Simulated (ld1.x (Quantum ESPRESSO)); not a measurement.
Bk, TM: configuration errors across variants

```
Element                 : Bk
Generator               : ld1.x (Quantum ESPRESSO) 7.5
Type                    : norm-conserving Troullier–Martins (Kleinman–Bylander form)
Functional              : LDA (PZ)
Relativity              : scalar-relativistic
Frozen core             : [Xe] 4f14 5d10
Valence charge          : 19
Reference configuration : 5f9 6s2 6p6 6d0 7s0 7p0 (charge +2)
Partial waves           : 6s (bound): rc 1.60 bohr; 6d (bound, empty): rc 4.00 bohr; 5f (bound): rc 1.45 bohr; 6p (bound): rc 2.40 bohr
Local potential         : the p channel
Core correction         : Bessel-smoothed model core, default radius (core density twice the valence density)
```

All-electron excitation energies from the reference (eV): (1) 5f9 6s2 6p6 6d0 7s2 7p0 -19.232; (2) 5f9 6s2 6p6 6d0 7s1 7p0 -12.443; (3) 5f8 6s2 6p6 6d0 7s0 7p0 24.851; (4) 5f9 6s2 6p5 6d0 7s2 7p0 9.561; (5) 5f9 6s1 6p6 6d0 7s2 7p0 40.980; (6) 5f8 6s2 6p6 6d1 7s2 7p0 -15.070; (7) 5f9 6s2 6p6 6d0 7s0 7p0 spin -3.103; (8) 5f9 6s2 6p6 6d0 7s2 7p0 spin -22.287.

Spin tests fill each open shell by Hund’s rule, majority spin first.

The default core radius of the base comes out at 0.91 bohr.

Tests that are not counted but printed errors over 1 eV. “base”: 5f9 6s2 6p6 6d0 7s0 7p2 (solver errors, printed error -7.6 eV). “core correction Bessel-smoothed model core inside 1.54 bohr”: 5f9 6s2 6p6 6d0 7s0 7p2 (solver errors, printed error -7.6 eV); 5f9 6s2 6p6 6d0 7s2 7p0 (spin-polarised) (solver errors, printed error +3.8 eV). “wave 6d (bound): rc 4.00 bohr becomes 6d (bound): rc 2.44 bohr”: 5f9 6s2 6p6 6d0 7s0 7p2 (solver errors, printed error -7.6 eV). “type ultrasoft; waves now 6s (bound): rc 1.60 bohr; 7s (bound): rc 1.60 bohr; 6p (bound): rcut 2.15, rcutus 2.40 bohr; 7p (bound): rcut 2.15, rcutus 2.40 bohr; 6d (bound): rcut 3.50, rcutus 4.00 bohr; 6d channel at -0.25 Ry: rcut 3.50, rcutus 4.00 bohr; 5f (bound): rcut 1.25, rcutus 1.45 bohr; 5f channel at -0.9 Ry: rcut 1.25, rcutus 1.45 bohr; local potential all-electron potential smoothed inside 3.65 bohr (lloc = -1); augmentation built from norm-conserving waves at rcut, not smoothed further”: 5f9 6s2 6p6 6d0 7s2 7p0 (solver errors, printed error -2724 eV). “wave 6s (bound): rc 1.60 bohr becomes 6s (bound): rc 1.44 bohr”: 5f9 6s2 6p6 6d0 7s0 7p2 (solver errors, printed error -7.6 eV).

Errors AE − PS in meV (a dash: test not solved or not reliable):

```csv
change,(1),(2),(3),(4),(5),(6),(7),(8),bound ghosts
base,+2615,+1789,+88,+4290,+4651,+3917,+135,+2693,none
core correction Bessel-smoothed model core inside 1.54 bohr,+2621,+1792,+92,+4311,+4678,+3935,+1236,–,none
wave 6d (bound): rc 4.00 bohr becomes 6d (bound): rc 2.44 bohr,+2615,+1789,+88,+4290,+4651,+3922,+135,+2693,none
"type ultrasoft; waves now 6s (bound): rc 1.60 bohr; 7s (bound): rc 1.60 bohr; 6p (bound): rcut 2.15, rcutus 2.40 bohr; 7p (bound): rcut 2.15, rcutus 2.40 bohr; 6d (bound): rcut 3.50, rcutus 4.00 bohr; 6d channel at -0.25 Ry: rcut 3.50, rcutus 4.00 bohr; 5f (bound): rcut 1.25, rcutus 1.45 bohr; 5f channel at -0.9 Ry: rcut 1.25, rcutus 1.45 bohr; local potential all-electron potential smoothed inside 3.65 bohr (lloc = -1); augmentation built from norm-conserving waves at rcut, not smoothed further",–,–,–,–,–,–,–,–,not determined
wave 6s (bound): rc 1.60 bohr becomes 6s (bound): rc 1.44 bohr,+2669,+1853,+86,+4439,+4806,+4122,+132,+2739,none
wave 6p (bound): rc 2.40 bohr becomes 6p (bound): rc 2.18 bohr,+1155,+779,+52,+1891,+2036,+1660,+133,+1266,none
```

Question: Give the same row for: wave 5f (bound): rc 1.45 bohr becomes 5f (bound): rc 1.88 bohr.

Answer: +2599, +1782, –, +4280, +4653, +3900, +321, +2861; bound ghosts: none. Not counted: 5f9 6s2 6p6 6d0 7s0 7p2 (solver errors, printed error -7.6 eV).

Run times: 7 timed runs behind this took 4 to 4.3 s of wall time each (median 4.1 s), on one thread (processor not recorded).
